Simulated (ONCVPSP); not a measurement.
# Pseudopotential generation for palladium (Pd): ONCV, PBEsol, scalar-relativistic.

The input file (ONCVPSP 4.0.1):

```
# ATOM AND REFERENCE CONFIGURATION
# atsym  z   nc   nv     iexc    psfile
  Pd 46.00    8    2  -116133      upf
#
#   n    l    f
    1    0    2.00
    2    0    2.00
    2    1    6.00
    3    0    2.00
    3    1    6.00
    3    2   10.00
    4    0    2.00
    4    1    6.00
    4    2    9.00
    5    0    1.00
#
# PSEUDOPOTENTIAL AND OPTIMIZATION
# lmax
    2
#
#   l,   rc,      ep,       ncon, nbas, qcut
    0    2.30    0.00    3    7    3.30
    1    2.50    0.07    4    8    2.90
    2    1.90    0.00    4    8    6.80
#
# LOCAL POTENTIAL
# lloc, lpopt,  rc(5),   dvloc0
    4    5    1.45    0.00
#
# VANDERBILT-KLEINMAN-BYLANDER PROJECTORs
# l, nproj, debl
    0    1    3.80
    1    1    3.20
    2    1    3.50
#
# MODEL CORE CHARGE
# icmod, fcfact, rcfact
    0    0.00    0.00
#
# LOG DERIVATIVE ANALYSIS
# epsh1, epsh2, depsh
   -2.00    5.00    0.02
#
# OUTPUT GRID
# rlmax, drl
    6.00    0.01
#
# TEST CONFIGURATIONS
# ncnf
    4
# nvcnf
#   n    l    f
    2
    4    2   10.00
    5    0    0.00
#
    2
    4    2    9.00
    5    0    0.00
#
    2
    4    2    8.00
    5    0    0.00
#
    2
    4    2    9.50
    5    0    0.00
#
```

Command:

```bash
oncvpsp.x < Pd.dat > Pd.out
```

Resulting log (shortened: citation, most of the input echo, consistency checks and plot data are left out):

```
ONCVPSP  (Optimized Norm-Conservinng Vanderbilt PSeudopotential)
scalar-relativistic version 4.0.1

#   n    l    f        energy (Ha)
    1    0    2.00    -8.8771602E+02
    2    0    2.00    -1.2972728E+02
    2    1    6.00    -1.1634169E+02
    3    0    2.00    -2.3483837E+01
    3    1    6.00    -1.9084955E+01
    3    2   10.00    -1.2093107E+01
    4    0    2.00    -3.2576096E+00
    4    1    6.00    -1.9999428E+00
    4    2    9.00    -2.4616945E-01
    5    0    1.00    -1.6081083E-01

Reference configufation results
  iterations    29
  all-electron total energy (Ha)   -5.04337667D+03

Begin loop to  construct optimized pseudo wave functions
and semi-local pseudopoentials for all angular momenta

Calculating optimized projector #   1

 for l=   0

    Fraction of norm inside rc  0.243836
    Optimizing pswf for qcut=   3.29 a_B^-1,  ecut=   5.42 Ha
    Residual kinetic energy error=  5.20D-05 Ha
 ERROR pspot:  first pseudo wave function has node,          program will stop
 ERROR pspot: try changing psp parameters for this l
```

The run stopped because the optimised pseudo-wave of the first projector has a node, so the radial equation cannot be inverted for a potential.

The run took about 0.31 s on one core of a shared server CPU.
